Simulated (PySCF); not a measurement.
**Stretching HAt**

Set-up: basis H x2c-TZVPPall, At x2c-TZVPPall; spin-free X2C with a Gaussian nucleus; PySCF 2.14. Energies in eV from H + At in their ground configurations at the same level. State: singlet, closed shell.

Curves on a restricted Hartree–Fock reference rise too fast on stretching and do not dissociate correctly.

| R (Å) | RHF-MP2 | PBE0 |
| --- | --- | --- |
| 1.459 | -2.438 | -2.389 |
| 1.527 | -2.794 | -2.771 |
| 1.595 | -2.989 | -2.990 |
| 1.646 | -3.053 | -3.071 |
| 1.697 | -3.061 | -3.095 |
| 1.748 | -3.025 | -3.073 |
| 1.816 | -2.921 | -2.988 |
| 1.901 | -2.727 | -2.815 |
| 2.002 | -2.432 | -2.543 |
| 2.138 | -1.983 | -2.122 |

Problem. Put a parabola through the three lowest points of the RHF-MP2 curve and estimate Re, k and ωe (reduced mass 1.003 u; 1 eV/Å² = 0.16022 mdyn/Å; ωe = 1302.8·√(k/μ) cm⁻¹).

Solution. Through R = 1.646, 1.697, 1.748 Å the second-order coefficient is 8.46 eV/Å², so Re ≈ 1.681 Å, k ≈ 2.71 mdyn/Å and ωe ≈ 2142 cm⁻¹. A polynomial fit of higher order to the unrounded RHF-MP2 energies gives Re = 1.680 Å, k = 2.98 mdyn/Å, ωe = 2244 cm⁻¹; anharmonicity and rounding make the difference.

The higher-order fit for each curve: RHF-MP2: Re = 1.680 Å, ωe = 2244 cm⁻¹, De = 3.06 eV; PBE0: Re = 1.696 Å, ωe = 2189 cm⁻¹, De = 3.09 eV.

Correlated steps freeze 34 core orbitals. Spin–orbit coupling is left out, which matters for elements this heavy, above all for dissociation energies. Where the molecule has an RHF reference, its open-shell atoms are computed with UHF.
